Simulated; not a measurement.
Program: an electronic-structure code. Geometries: PBE0-D4/def2-TZVP. ΔE: electronic, gas phase. CBS: MP2 limit from def2 TZ/QZ plus the TZ coupled-cluster correction, frozen cores. This one scheme is used for every species. DFT in def2-TZVPP. B3LYP here is the variant with VWN-RPA as its local correlation; programs differ in this. HSE06 is defined as in plane-wave codes. Each species was taken in one conformer, which may not be the lowest.

Consider the hydrogenolysis of a C–C bond: `C[CH](C)[AlH][SH]` + H₂ → `C[CH2][AlH][SH]` + CH₄.

```tsv
level	ΔE (kJ/mol)	difference from CCSD(T)/CBS
BLYP-D4	-77.1	-0.4
r2SCANh-D4	-80.1	-3.4
HSE06-D4	-78.8	-2.1
CAM-B3LYP-D4	-83.1	-6.4
ωB97X-V	-78.8	-2.1
PBE	-82.0	-5.3
B3LYP	-91.2	-14.5
HSE06	-84.3	-7.6
BHLYP	-93.0	-16.3
RPA@PBE/def2-TZVPP	-74.3	2.4
CCSD/def2-SVP	-80.3	-3.6
HF/def2-TZVPP	-100.5	-23.8
CCSD(T)/def2-TZVPP	-77.3	-0.6
HF/def2-QZVPP	-100.4	-23.7
MP2/def2-QZVPP	-72.9	3.8
HF/CBS(def2)	-100.4	-23.7
CCSD(T)/CBS	-76.7	0
```

Largest T1 diagnostic among the species: 0.010.

The D4 term adds +10.5 kJ/mol with B3LYP and +5.8 kJ/mol with PBE0; it sums over pairs of atoms, weighted by their polarisabilities, and B3LYP, whose exchange is more repulsive, gets the larger term. Leaving LDA and LC-ωPBE aside and taking each functional with its dispersion term where it has one, the values, not all of them listed here, spread over 16.8 kJ/mol, from B97M-V to revPBE-D4. LDA lies +10.3 kJ/mol from PBE without D4.

CCSD(T)/CBS has its own doubt, a few kJ/mol and more with outer-core shells, so smaller differences from it don't rank the levels.

Wall-clock times of runs on species here (2 to 14 atoms): BLYP-D4/def2-TZVPP single point (4 runs), 0.1 to 6 s each; CAM-B3LYP-D4/def2-TZVPP single point (4 runs), 0.1 to 9.5 s each; B97M-V/def2-TZVPP single point (4 runs), 0.15 to 26 s each; PBE0-D4/def2-TZVP vibrational analysis (4 runs), 0.15 s to 6.4 min each. They ran on 2 to 4 threads of Arm Neoverse V1 (where recorded). Some hosts were shared, so the times are rough. The program was a development build.
